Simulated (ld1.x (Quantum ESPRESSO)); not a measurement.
## Np (Z = 93): variants of one ultrasoft potential

Base potential:

* Element: neptunium
* Generator: ld1.x (Quantum ESPRESSO) 7.5
* Type: ultrasoft
* Functional: LDA (PZ)
* Relativity: scalar-relativistic
* Frozen core: [Xe] 4f14 5d10
* Valence charge: 15
* Reference configuration: 5f4 6s2 6p6 6d1 7s1.75 7p0.25
* Partial waves: 6s (bound): rcut 1.80, rcutus 2.00 bohr; 7s (bound): rcut 1.80, rcutus 2.00 bohr; 6p (bound): rcut 2.50, rcutus 2.80 bohr; 7p (bound): rcut 2.50, rcutus 2.80 bohr; 6d (bound): rcut 2.10, rcutus 2.80 bohr; 6d channel at 0.45 Ry: rcut 2.10, rcutus 2.80 bohr; 5f (bound): rcut 1.35, rcutus 1.50 bohr; 5f channel at 0.85 Ry: rcut 1.35, rcutus 1.50 bohr
* Local potential: all-electron potential smoothed inside 2.25 bohr (lloc = -1)
* Core correction: none
* Augmentation charge: PSQ, inside the norm-conserving radii

Cutoffs, loose and tight: the cutoffs (Ry, on a coarse ladder) from which the occupation-weighted sum of valence levels, in a spherical-Bessel basis at the reference potential, stays within 10 and 1 mRy of its value at 400 Ry. They do not see the model core or the augmentation charge, which bear on the density cutoff. Test errors are all-electron minus pseudo excitation energies from the reference, over the configurations 5f4 6s2 6p6 6d1 7s2 7p0; 5f4 6s2 6p6 6d1 7s1 7p0; 5f4 6s2 6p6 6d1 7s0 7p0; 5f4 6s2 6p6 6d2 7s1 7p0; 5f4 6s2 6p6 6d1 7s0 7p1; 5f5 6s2 6p6 6d0 7s2 7p0; 5f4 6s2 6p6 6d0 7s2 7p0 (two spin-polarised tests are not counted in the largest error). A dash means not determined; rows that change the core or the reference have their own tests. The largest error is taken over the tests solved by every variant that gives reliable tests at all: 5f4 6s2 6p6 6d1 7s0 7p0; 5f4 6s2 6p6 6d1 7s0 7p1; 5f4 6s2 6p6 6d1 7s1 7p0; 5f4 6s2 6p6 6d1 7s2 7p0; 5f4 6s2 6p6 6d2 7s1 7p0.

A true bound ghost makes a file unfit for plane-wave use even where its test errors are small: the radial tests pick states by their node count and pass the ghost by.

Cutoffs are not given where the Bessel-basis levels miss the radial ones by over 6 mRy, ghosts where they miss by over 20 mRy; a channel whose overlap is not positive is not tested.

A file whose overlap is not positive is unfit for use, and its test errors describe a broken file.

| change | outcome | cutoff, loose | cutoff, tight | bound ghosts | largest test error (meV) |
| --- | --- | --- | --- | --- | --- |
| base | generated, overlap not positive | – | – | not determined (overlap not positive) | -13 |
| reference 5f4 6s2 6p6 6d1 7s2 7p0 | generated, overlap not positive | – | – | not determined (overlap not positive) | -47 over the solved tests; test run stopped at test 8 of 9 (negative rho) |
| functional Wu–Cohen | generated, overlap not positive | – | – | not determined (overlap not positive) | -12 |
| all radii scaled by about 1.04 (s 2.06, p 2.90, d 2.90, f 1.56 bohr, rcut 1.86/2.58/2.18/1.40); local potential all-electron potential smoothed inside 2.32 bohr (lloc = -1) | failed: chargeps: negative rho | – | – | – | – |
| wave 6d channel at 0.45 Ry: rcut 2.10, rcutus 2.80 bohr becomes 6d channel at 2.88 Ry: rcut 2.10, rcutus 2.80 bohr | generated, overlap not positive | – | – | not determined (overlap not positive) | -13 |
| waves 5f (bound): rcut 1.35, rcutus 1.84 bohr; 5f channel at 0.85 Ry: rcut 1.35, rcutus 1.84 bohr | failed: chargeps: negative rho | – | – | – | – |
| waves 6s (bound): rcut 1.60, rcutus 1.70 bohr; 7s (bound): rcut 1.60, rcutus 1.70 bohr | generated, overlap not positive | – | – | not determined (overlap not positive) | -12 |
| local potential all-electron potential smoothed inside 3.16 bohr (lloc = -1) | generated | 60 Ry | 100 Ry | none | -14 |
| core [Xe] 4f14, valence charge 25; reference 5d10 5f4 6s2 6p6 6d1 7s0 7p0; waves now 6s (bound): rcut 2.45, rcutus 2.60 bohr; 7s (bound): rcut 2.45, rcutus 2.60 bohr; 6p (bound): rcut 2.25, rcutus 2.40 bohr; 7p (bound): rcut 2.25, rcutus 2.40 bohr; 5d (bound): rcut 1.10, rcutus 1.40 bohr; 6d (bound): rcut 1.10, rcutus 1.40 bohr; 5f (bound): rcut 1.40, rcutus 1.75 bohr; 5f channel at 0.85 Ry: rcut 1.40, rcutus 1.75 bohr; local potential all-electron potential smoothed inside 1.15 bohr (lloc = -1); core correction a·sin(br)/r model core inside 1.00 bohr | failed: chargeps: negative rho | – | – | – | – |
| augmentation built from norm-conserving waves at rcut, not smoothed further | failed: chargeps: negative rho | – | – | – | – |

What comes out with this change to the base: type TM; waves now 6s (bound): rc 2.00 bohr; 6p (bound): rc 2.80 bohr; 6d (bound): rc 2.80 bohr; 5f (bound): rc 1.50 bohr; local potential all-electron potential smoothed inside 1.90 bohr (lloc = -2)?

outcome: generated; cutoff, loose: 110 Ry; cutoff, tight: 120 Ry; bound ghosts: none; largest test error (meV): +235.

What comes out with this change to the base: waves 6p (bound): rcut 1.90, rcutus 2.02 bohr; 7p (bound): rcut 1.90, rcutus 2.02 bohr?

outcome: generated; cutoff, loose: 60 Ry; cutoff, tight: 100 Ry; bound ghosts: none; largest test error (meV): -9.3.

What comes out with this change to the base: local potential all-electron potential smoothed inside 1.15 bohr (lloc = -1)?

outcome: generated, overlap not positive; bound ghosts: s, d (p not tested, overlap not positive); largest test error (meV): -12. A file whose overlap is not positive is unfit for use, and its test errors describe a broken file.

Cost: 13 timed runs behind this (4 unconverged or failed) lasted 0.2 to 5.3 s of wall time each (median 3.3 s), on one thread (processor not recorded).
